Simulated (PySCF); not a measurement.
Identify the unknown among the candidates.

- UV, first state: lowest singlet excitation: 5.17 eV (240 nm, f = 0.009) [TDDFT CAM-B3LYP/def2-SVPD]
- UV, strongest line: among the 8 lowest singlet transitions: S5 at 6.21 eV (200 nm, f = 0.036) [TDDFT CAM-B3LYP/def2-SVPD]
- Rotational structure: rotational constants A, B, C: 2.113, 1.958, 1.338 GHz [GFN2-xTB]
- Dipole: 2.24 D [CAM-B3LYP/def2-SVPD]
- Triplet: lowest triplet excitation (Tamm–Dancoff): 4.72 eV [TDA CAM-B3LYP/def2-SVPD]
- Polarisability: 96.7 au [CAM-B3LYP/def2-SVPD]

The electronic properties come from PySCF, for the isolated species, density fitting. Levels stand in brackets. Geometry: GFN2-xTB, one conformer, isolated molecule.

**Question.** Which candidate is it?
A. `SC1CCCC1`
B. `C[C@@H]1CCCS1`
C. `CS[C@@H]1CC[C@H]1S`
D. `CC1SCCCS1`

**Answer.** D. It is `CC1SCCCS1`. Numbering: `[CH3:1][CH:2]1[S:3][CH2:4][CH2:5][CH2:6][S:7]1`. Its formula, C5H10S2, gives 1 degree of unsaturation: 1 ring and 0 π bonds in the structure found. The optimised geometry has point group Cs and is an asymmetric top.

The others, at the same levels:
- `SC1CCCC1` fails: its computed lowest singlet excitation is 5.59 eV (222 nm, f = 0.006) (against 5.17 eV), lowest triplet excitation (Tamm–Dancoff) is 5.15 eV (against 4.72 eV) and strongest line among the 8 lowest singlet transitions is S6 at 7.80 eV (159 nm, f = 0.070) (against S5 at 6.21 eV).
- `C[C@@H]1CCCS1` fails: its computed strongest line among the 8 lowest singlet transitions is S2 at 6.01 eV (206 nm, f = 0.033) (against S5 at 6.21 eV), static isotropic polarisability is 77.8 au (against 96.7 au) and rotational constant A is 4.187 GHz (against 2.113 GHz).
- `CS[C@@H]1CC[C@H]1S` fails: its computed static isotropic polarisability is 99.0 au (against 96.7 au), rotational constant A is 2.332 GHz (against 2.113 GHz) and smallest rotational constant is 0.924 GHz (against 1.338 GHz).

Each candidate is one conformer, not necessarily the lowest. The conformers computed, where there is a choice (atom-mapped SMILES and torsion angles):
- `[CH3:1][S:2][C@@H:3]1[CH2:4][CH2:5][C@H:6]1[SH:7]`: C1–S2–C3–C4 -177°, H–S7–C6–C5 -72°

The conformers of `CC1SCCCS1`, `SC1CCCC1` and `C[C@@H]1CCCS1` aren't listed.

Time and hardware: 4 timed runs behind this (TDDFT CAM-B3LYP/def2-SVPD; inputs of 16 to 17 atoms) took 29 to 62 s of wall time each, on one thread (processor not recorded).
